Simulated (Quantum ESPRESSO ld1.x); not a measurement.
Values are calculated unless marked as measured or tabulated.
One sound ld1.x (Quantum ESPRESSO 7.5) input for neutral uranium gives E = -27980.333 hartree in 28 iterations:

```
 &input
    zed=92.0,
    iswitch=1,
    rel=1,
    dft='BLYP',
    config='[Rn] 5f3 6d1 7s2',
    prefix='ld1',
    max_out_wfc=37,
    file_charge='ld1.rho',
 /
```

Changed or added lines, one case at a time, and what came of them:

- rmax=1000.0: harmless. The energy moves by less than 1e-5 hartree against the default mesh (-27980.333 hartree).
- config='[Rn] 5f3 6d1 7s2 1p1': refused. The program stops in el_config with "main/angular quantum number mismatch": l must be smaller than n.
- iswitch=5: refused. The program stops in ld1_readin with "wrong iswitch": iswitch takes 1 to 4.
- atom='Jo' (without zed): crashed. The symbol names no element; the program warns, takes a nuclear charge of zero and dies without a result.
- xmin=-14.0: usable despite the warning. The mesh starts very near the nucleus, where rounding noise provokes warnings (final residual 5e-07); the energy differs from the default mesh by -0.001923 hartree, which is rather the error of the default start.
- dx=0.001: refused. The program stops in do_mesh with "ndmx is too small": the mesh holds 3500 points at most, so dx, xmin and rmax must fit that.
